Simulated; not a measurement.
Values are calculated unless marked as measured or tabulated.
Si2+, configuration [Ne] 3s2. Level of theory: non-relativistic Kohn-Sham, TPSS, spin-unpolarised, spherical densities, point nucleus; meta-GGA in the generalised Kohn-Sham scheme (a radial shooting solver on a logarithmic mesh with Libxc functionals).

Normalised radial functions P(r) = r R(r), r in bohr:

r             1s       2s
0.009287  0.8288   0.2193
0.01047   0.9191   0.2431
0.01181   1.0172   0.2689
0.01331   1.1230   0.2966
0.01489   1.2287   0.3242
0.01679   1.3492   0.3555
0.01893   1.4765   0.3884
0.02134   1.6097   0.4224
0.02406   1.7474   0.4573
0.02713   1.8879   0.4921
0.03059   2.0287   0.5262
0.03449   2.1668   0.5583
0.03858   2.2901   0.5854
0.04349   2.4121   0.6097
0.04904   2.5191   0.6271
0.05529   2.6056   0.6356
0.06234   2.6662   0.6325
0.07029   2.6954   0.6152
0.07925   2.6881   0.5809
0.08936   2.6402   0.5269
0.09995   2.5566   0.4567
0.1127    2.4247   0.3585
0.1271    2.2509   0.2357
0.1433    2.0400   0.0887
0.1615    1.7998  -0.0805
0.1821    1.5410  -0.2679
0.2053    1.2759  -0.4675
0.2315    1.0176  -0.6714
0.259     0.7934  -0.8564
0.292     0.5809  -1.0381
0.3292    0.4038  -1.1908
0.3712    0.2650  -1.3034
0.4185    0.1631  -1.3669
0.4718    0.0934  -1.3769
0.532     0.0494  -1.3336
0.5998    0.0238  -1.2413
0.6709    0.0110  -1.1182
0.7564    0.0043  -0.9579
0.8529    0.0015  -0.7824
0.9616    0.0004  -0.6070
1.084     0.0001  -0.4455
1.222     0.0000  -0.3080
1.378     0.0000  -0.1998
1.554     0.0000  -0.1209
1.738     0.0000  -0.0710
1.96      0.0000  -0.0371
2.21      0.0000  -0.0175
2.491     0.0000  -0.0073
2.809     0.0000  -0.0027
3.167     0.0000  -0.0008
3.571     0.0000  -0.0002
4.026     0.0000  -0.0001
4.504     0.0000  0.0000
5.078     0.0000  0.0000
5.725     0.0000  0.0000
6.455     0.0000  0.0000

1s: eigenvalue -1810.2 eV, 0 radial nodes, <r> = 0.112 bohr, 90 % of the charge inside 0.199 bohr. 2s: eigenvalue -161.69 eV, 1 radial node at r = 0.153 bohr, <r> = 0.568 bohr, 90 % of the charge inside 0.893 bohr.

Run time: the run behind this took 0.05 s (wall time) on one thread (processor not recorded).
